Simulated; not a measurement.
These are the eigenvalues of the occupied orbitals of an atom or ion with whole-number occupations (hartree). Method: non-relativistic Kohn-Sham, BLYP, spin-polarised, spherical densities, point nucleus; computed with a radial shooting solver on a logarithmic mesh with Libxc functionals.

1s up: -3957.583
1s down: -3957.580
2s up: -699.9706
2s down: -699.9685
2p up: -678.3377
2p down: -678.3356
3s up: -186.4425
3s down: -186.4403
3p up: -175.7908
3p down: -175.7886
3d up: -155.8799
3d down: -155.8778
4s up: -55.80430
4s down: -55.80053
4p up: -50.82981
4p down: -50.82595
4d up: -41.54019
4d down: -41.53631
4f up: -28.64246
4f down: -28.63873
5s up: -20.21073
5s down: -20.20019
5p up: -18.19253
5p down: -18.18082
5d up: -14.59414
5d down: -14.57868
6s up: -9.93627

Which element is it, and in what charge state? The configuration may be excited. Open shells, if any, are filled with parallel spins first.

Answer. Z = 95, americium, charge +16: Am16+ in [Xe] 4f14 5d10 6s1. The list shows which subshells hold electrons but not how many an open one holds; the 1s level, -3957.6 hartree, gives Z - s = 89.0 by -(Z - s)^2/2, which with screening narrows Z to a few neighbours, and the depths of the outer levels then fix element, charge and occupations together.

Run time: the run behind this took 0.3 s of wall time on one thread (processor not recorded).
